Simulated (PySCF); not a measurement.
PySCF input for SiHF, SMILES F[SiH] (connectivity only; charge and spin as stated), neutral, multiplicity 1, PBE/def2-TZVPD. Geometry: r2SCAN-D4/def2-TZVPD. The isomer is the one that the SMILES or the coordinates give; other isomers of the formula were not compared.

```python
import numpy as np
from pyscf import gto, scf, dft, lo
from pyscf.data import radii
from pyscf.prop.polarizability import rks as pol

mol = gto.M(
    atom='''
    Si    0.11834582    0.59025924    0.00000000
    H    -1.39139653    0.89704828    0.00000000
    F    -0.02949388   -1.01785307    0.00000000
    ''',
    basis='def2-TZVPD',
    charge=0,
    spin=0,
    symmetry=True,
    max_memory=1600,
    verbose=4,
)
mf = dft.RKS(mol, xc='pbe').density_fit(auxbasis='def2-universal-jkfit')
mf.grids.level = 3
mf.conv_tol = 1e-10
mf.max_cycle = 100
mf.kernel()
mf.analyze()

# [left out here: the lines that compute and print the populations, bond orders and multipoles]
```

Output:

```
PySCF version 2.14.0

[INPUT] verbose = 4
[INPUT] num. atoms = 3
[INPUT] num. electrons = 24
[INPUT] charge = 0
[INPUT] spin (= nelec alpha-beta = 2S) = 0
[INPUT] symmetry True subgroup None
[INPUT] Mole.unit = angstrom
[INPUT] Symbol           X                Y                Z      unit          X                Y                Z       unit  Magmom
[INPUT]  1 Si     0.118345820000   0.590259240000   0.000000000000 AA    0.223641187787   1.115428306094   0.000000000000 Bohr   0.0
[INPUT]  2 H     -1.391396530000   0.897048280000   0.000000000000 AA   -2.629358372370   1.695175569712   0.000000000000 Bohr   0.0
[INPUT]  3 F     -0.029493880000  -1.017853070000   0.000000000000 AA   -0.055735355551  -1.923463537348   0.000000000000 Bohr   0.0

nuclear repulsion = 48.1240009009433
point group symmetry = Cs
symmetry origin: [2.36215768e-09 7.87385860e-10 0.00000000e+00]
symmetry axis x: [ 1.00000000e+00 -4.31257981e-09  0.00000000e+00]
symmetry axis y: [4.31257981e-09 1.00000000e+00 0.00000000e+00]
symmetry axis z: [0. 0. 1.]
num. orbitals of irrep A' = 63
num. orbitals of irrep A" = 29
number of shells = 34
number of NR pGTOs = 135
number of NR cGTOs = 92
basis = def2-TZVPD
ecp = {}


[settings echo left out]
init E= -389.728522553842
HOMO (A') = -0.229854895260345  LUMO (A") = -0.12505484474825  gap/eV = 2.85175
cycle= 1 E= -389.681882006342  delta_E= 0.0466  |g|=  0.6  |ddm|= 1.23
HOMO (A') = -0.179535197163247  LUMO (A") = -0.120710394470732  gap/eV = 1.60070
cycle= 2 E= -389.125194843463  delta_E= 0.557  |g|= 1.89  |ddm|= 1.09
HOMO (A') = -0.210328431118484  LUMO (A") = -0.130756366813626  gap/eV = 2.16527
cycle= 3 E= -389.739206839415  delta_E= -0.614  |g|= 0.0738  |ddm|= 0.838
HOMO (A') = -0.216825099625453  LUMO (A") = -0.130651525660477  gap/eV = 2.34490
cycle= 4 E= -389.740352535496  delta_E= -0.00115  |g|= 0.0475  |ddm|= 0.132
HOMO (A') = -0.2174596398945  LUMO (A") = -0.132442442437108  gap/eV = 2.31344
cycle= 5 E= -389.740955441264  delta_E= -0.000603  |g|= 0.0115  |ddm|= 0.0508
HOMO (A') = -0.216478672316747  LUMO (A") = -0.13168918115551  gap/eV = 2.30724
cycle= 6 E= -389.740985862033  delta_E= -3.04e-05  |g|= 0.00205  |ddm|= 0.00915
HOMO (A') = -0.216574607171964  LUMO (A") = -0.131744937795274  gap/eV = 2.30833
cycle= 7 E= -389.740986717144  delta_E= -8.55e-07  |g|= 0.000164  |ddm|= 0.00122
HOMO (A') = -0.216591252349438  LUMO (A") = -0.131753494663871  gap/eV = 2.30855
cycle= 8 E= -389.740986723675  delta_E= -6.53e-09  |g|= 2.71e-05  |ddm|= 0.000177
HOMO (A') = -0.216589268557456  LUMO (A") = -0.131751865028601  gap/eV = 2.30854
cycle= 9 E= -389.740986723902  delta_E= -2.26e-10  |g|= 3.99e-06  |ddm|= 3.97e-05
HOMO (A') = -0.216588650281032  LUMO (A") = -0.131751475514804  gap/eV = 2.30854
cycle= 10 E= -389.740986723904  delta_E= -2.56e-12  |g|= 4.85e-07  |ddm|= 4.59e-06
HOMO (A') = -0.216588720246151  LUMO (A") = -0.131751546996378  gap/eV = 2.30854
Extra cycle  E= -389.740986723906  delta_E= -2.27e-12  |g|= 8.84e-07  |ddm|= 9.13e-07
converged SCF energy = -389.740986723906
**** SCF Summaries ****
Total Energy =                        -389.740986723906360
Nuclear Repulsion Energy =              48.124000900943294
One-electron Energy =                 -636.767611600363693
Two-electron Energy =                  198.902623975514018
Two-electron Coulomb Energy =          230.364496868746755
DFT Exchange-Correlation Energy =      -31.461872893232741
HOMO-LUMO gap [eV] =                     2.308537070145167
Wave-function symmetry = A'
occupancy for each irrep:     A'   A"
                              10    2
**** MO energy ****
MO #1 (A' #1), energy= -65.4587673584173 occ= 2
MO #2 (A' #2), energy= -24.2652144906176 occ= 2
MO #3 (A' #3), energy= -5.0977648257734 occ= 2
MO #4 (A" #1), energy= -3.5141340385037 occ= 2
MO #5 (A' #4), energy= -3.50809878684237 occ= 2
MO #6 (A' #5), energy= -3.50208498007385 occ= 2
MO #7 (A' #6), energy= -1.09624713093044 occ= 2
MO #8 (A' #7), energy= -0.4916798463383 occ= 2
MO #9 (A' #8), energy= -0.39924831808623 occ= 2
MO #10 (A" #2), energy= -0.396954697843366 occ= 2
MO #11 (A' #9), energy= -0.361513335325987 occ= 2
MO #12 (A' #10), energy= -0.216588720246151 occ= 2
MO #13 (A" #3), energy= -0.131751546996378 occ= 0
MO #14 (A' #11), energy= -0.0393039969216454 occ= 0
MO #15 (A' #12), energy= 0.00953029606278129 occ= 0
MO #16 (A' #13), energy= 0.0306890041440324 occ= 0
MO #17 (A" #4), energy= 0.0633808461369281 occ= 0
MO #18 (A' #14), energy= 0.0737566378825112 occ= 0
MO #19 (A' #15), energy= 0.0789591633528108 occ= 0
MO #20 (A' #16), energy= 0.0910740310797648 occ= 0
MO #21 (A" #5), energy= 0.0942738826640985 occ= 0
MO #22 (A" #6), energy= 0.101740905031051 occ= 0
MO #23 (A' #17), energy= 0.133984821546212 occ= 0
MO #24 (A' #18), energy= 0.158820652562068 occ= 0
MO #25 (A' #19), energy= 0.176804006793429 occ= 0
MO #26 (A" #7), energy= 0.22198380496712 occ= 0
MO #27 (A' #20), energy= 0.227849026478932 occ= 0
MO #28 (A" #8), energy= 0.242645887644805 occ= 0
MO #29 (A' #21), energy= 0.252543955056192 occ= 0
MO #30 (A' #22), energy= 0.272334002849876 occ= 0
MO #31 (A" #9), energy= 0.302526816244944 occ= 0
MO #32 (A" #10), energy= 0.314666093485656 occ= 0
MO #33 (A' #23), energy= 0.316002187985431 occ= 0
MO #34 (A' #24), energy= 0.336181970487701 occ= 0
MO #35 (A' #25), energy= 0.354108340761312 occ= 0
MO #36 (A' #26), energy= 0.430125088123532 occ= 0
MO #37 (A" #11), energy= 0.48345973604316 occ= 0
MO #38 (A' #27), energy= 0.491108883034773 occ= 0
MO #39 (A' #28), energy= 0.517736735997957 occ= 0
MO #40 (A' #29), energy= 0.584829322160483 occ= 0
MO #41 (A" #12), energy= 0.587545224745341 occ= 0
MO #42 (A' #30), energy= 0.60209205400859 occ= 0
MO #43 (A' #31), energy= 0.655736379384472 occ= 0
MO #44 (A" #13), energy= 0.776275021821512 occ= 0
MO #45 (A' #32), energy= 0.814247319541472 occ= 0
MO #46 (A' #33), energy= 0.93856458225892 occ= 0
MO #47 (A" #14), energy= 0.948768819760613 occ= 0
MO #48 (A' #34), energy= 0.992386565102029 occ= 0
MO #49 (A" #15), energy= 0.992403099764195 occ= 0
MO #50 (A" #16), energy= 1.00640116912037 occ= 0
MO #51 (A' #35), energy= 1.01863602839779 occ= 0
MO #52 (A' #36), energy= 1.03110201147275 occ= 0
MO #53 (A' #37), energy= 1.04950762488927 occ= 0
MO #54 (A" #17), energy= 1.06384557986888 occ= 0
MO #55 (A' #38), energy= 1.09746844799422 occ= 0
MO #56 (A' #39), energy= 1.11502804600171 occ= 0
MO #57 (A" #18), energy= 1.1465953567625 occ= 0
MO #58 (A' #40), energy= 1.3208090729175 occ= 0
MO #59 (A' #41), energy= 1.33725741190947 occ= 0
MO #60 (A" #19), energy= 1.40057799865086 occ= 0
MO #61 (A' #42), energy= 1.45671130503653 occ= 0
MO #62 (A' #43), energy= 1.56936700811681 occ= 0
MO #63 (A" #20), energy= 1.81449068264726 occ= 0
MO #64 (A' #44), energy= 1.88463959689302 occ= 0
MO #65 (A" #21), energy= 2.14283303790728 occ= 0
MO #66 (A' #45), energy= 2.17174514207314 occ= 0
MO #67 (A' #46), energy= 2.29893896127765 occ= 0
MO #68 (A" #22), energy= 2.3443590490153 occ= 0
MO #69 (A' #47), energy= 2.42354708624345 occ= 0
MO #70 (A' #48), energy= 2.60771300012802 occ= 0
MO #71 (A' #49), energy= 2.76331300205979 occ= 0
MO #72 (A" #23), energy= 3.20556512377306 occ= 0
MO #73 (A' #50), energy= 3.24475480734019 occ= 0
MO #74 (A' #51), energy= 3.67889715016121 occ= 0
MO #75 (A' #52), energy= 4.04247118399774 occ= 0
MO #76 (A" #24), energy= 5.90090235456906 occ= 0
MO #77 (A' #53), energy= 6.05887839727262 occ= 0
MO #78 (A' #54), energy= 6.11711421596276 occ= 0
MO #79 (A" #25), energy= 6.711646117794 occ= 0
MO #80 (A' #55), energy= 6.71252676278723 occ= 0
MO #81 (A" #26), energy= 6.72513169528547 occ= 0
MO #82 (A' #56), energy= 6.73332628129827 occ= 0
MO #83 (A" #27), energy= 6.81119958176726 occ= 0
MO #84 (A' #57), energy= 6.82531265589508 occ= 0
MO #85 (A' #58), energy= 6.98750232283565 occ= 0
MO #86 (A" #28), energy= 8.2652939951951 occ= 0
MO #87 (A' #59), energy= 8.28611075737798 occ= 0
MO #88 (A" #29), energy= 8.38929759844488 occ= 0
MO #89 (A' #60), energy= 8.41068414511517 occ= 0
MO #90 (A' #61), energy= 8.56502817844523 occ= 0
MO #91 (A' #62), energy= 10.6505724944366 occ= 0
MO #92 (A' #63), energy= 56.5806412358794 occ= 0
 ** Mulliken pop on meta-lowdin orthogonal AOs  **
 ** Mulliken pop  **
pop of  0 Si 1s           1.99998
pop of  0 Si 2s           1.99956
pop of  0 Si 3s           1.70228
pop of  0 Si 4s           0.01137
pop of  0 Si 5s           0.00054
pop of  0 Si 6s           0.00018
pop of  0 Si 2px          1.99982
pop of  0 Si 2py          1.99979
pop of  0 Si 2pz          1.99973
pop of  0 Si 3px          1.07815
pop of  0 Si 3py          0.42714
pop of  0 Si 3pz          0.14242
pop of  0 Si 4px          0.00561
pop of  0 Si 4py          0.00821
pop of  0 Si 4pz          0.00220
pop of  0 Si 5px          0.00057
pop of  0 Si 5py          0.00219
pop of  0 Si 5pz          0.00008
pop of  0 Si 6px          0.00010
pop of  0 Si 6py          0.00019
pop of  0 Si 6pz          0.00001
pop of  0 Si 3dxy         0.01404
pop of  0 Si 3dyz         0.00910
pop of  0 Si 3dz^2        0.01060
pop of  0 Si 3dxz         0.00018
pop of  0 Si 3dx2-y2      0.00831
pop of  0 Si 4dxy         0.00089
pop of  0 Si 4dyz         0.00065
pop of  0 Si 4dz^2        0.00017
pop of  0 Si 4dxz         0.00000
pop of  0 Si 4dx2-y2      0.00183
pop of  0 Si 5dxy         0.00043
pop of  0 Si 5dyz         0.00012
pop of  0 Si 5dz^2        0.00034
pop of  0 Si 5dxz         0.00000
pop of  0 Si 5dx2-y2      0.00123
pop of  0 Si 4f-3         0.00037
pop of  0 Si 4f-2         0.00001
pop of  0 Si 4f-1         0.00006
pop of  0 Si 4f+0         0.00027
pop of  0 Si 4f+1         0.00029
pop of  0 Si 4f+2         0.00041
pop of  0 Si 4f+3         0.00040
pop of  1 H 1s            1.10961
pop of  1 H 2s            0.00337
pop of  1 H 3s            0.00111
pop of  1 H 2px           0.00229
pop of  1 H 2py           0.00078
pop of  1 H 2pz           0.00003
pop of  1 H 3px           0.00194
pop of  1 H 3py           0.00086
pop of  1 H 3pz           0.00013
pop of  2 F 1s            1.99995
pop of  2 F 2s            1.84771
pop of  2 F 3s            0.00221
pop of  2 F 4s            0.00161
pop of  2 F 5s            0.00151
pop of  2 F 6s            0.00079
pop of  2 F 2px           1.94582
pop of  2 F 2py           1.78710
pop of  2 F 2pz           1.83939
pop of  2 F 3px           0.00344
pop of  2 F 3py           0.00066
pop of  2 F 3pz           0.00051
pop of  2 F 4px           0.00069
pop of  2 F 4py           0.00110
pop of  2 F 4pz           0.00052
pop of  2 F 5px           0.00123
pop of  2 F 5py           0.00057
pop of  2 F 5pz           0.00102
pop of  2 F 3dxy          0.00220
pop of  2 F 3dyz          0.00232
pop of  2 F 3dz^2         0.00135
pop of  2 F 3dxz          0.00001
pop of  2 F 3dx2-y2       0.00379
pop of  2 F 4dxy          0.00071
pop of  2 F 4dyz          0.00077
pop of  2 F 4dz^2         0.00078
pop of  2 F 4dxz          0.00000
pop of  2 F 4dx2-y2       0.00125
pop of  2 F 5dxy          0.00005
pop of  2 F 5dyz          0.00006
pop of  2 F 5dz^2         0.00050
pop of  2 F 5dxz          0.00000
pop of  2 F 5dx2-y2       0.00016
pop of  2 F 4f-3          0.00011
pop of  2 F 4f-2          0.00000
pop of  2 F 4f-1          0.00006
pop of  2 F 4f+0          0.00002
pop of  2 F 4f+1          0.00000
pop of  2 F 4f+2          0.00004
pop of  2 F 4f+3          0.00007
 [note: PySCF takes these on meta-Lowdin orbitals]
 ** Mulliken atomic charges  **
charge of    0Si =      0.57020
charge of    1H =     -0.12011
charge of    2F =     -0.45009
Dipole moment(X, Y, Z, Debye): -0.11851,  0.86132,  0.00000
Mulliken charges [ 0.1969 -0.0086 -0.1883] spin [0. 0. 0.]
lowdin charges [ 0.5941 -0.1934 -0.4007] spin [0. 0. 0.]
meta_lowdin charges [ 0.5702 -0.1201 -0.4501] spin [0. 0. 0.]
IAO charges [ 0.64   -0.1486 -0.4914] spin [0. 0. 0.]
bond order Si1-H2: Mayer 1.004, Wiberg (Lowdin) 1.156
bond order Si1-F3: Mayer 1.109, Wiberg (Lowdin) 2.368
bond order H2-F3: Mayer -0.003, Wiberg (Lowdin) 0.275
dipole / D [-0.1185  0.8613  0.    ] traceless quadrupole (Buckingham) / D A [[-2.7214 -0.9991  0.    ]
 [-0.9991 -1.4577  0.    ]
 [ 0.      0.      4.1792]]
ESP charges [ 0.1536 -0.0243 -0.1293]
Isotropic polarizability 33.6717276041
Polarizability anisotropy 6.61059753696
```

The run converged.
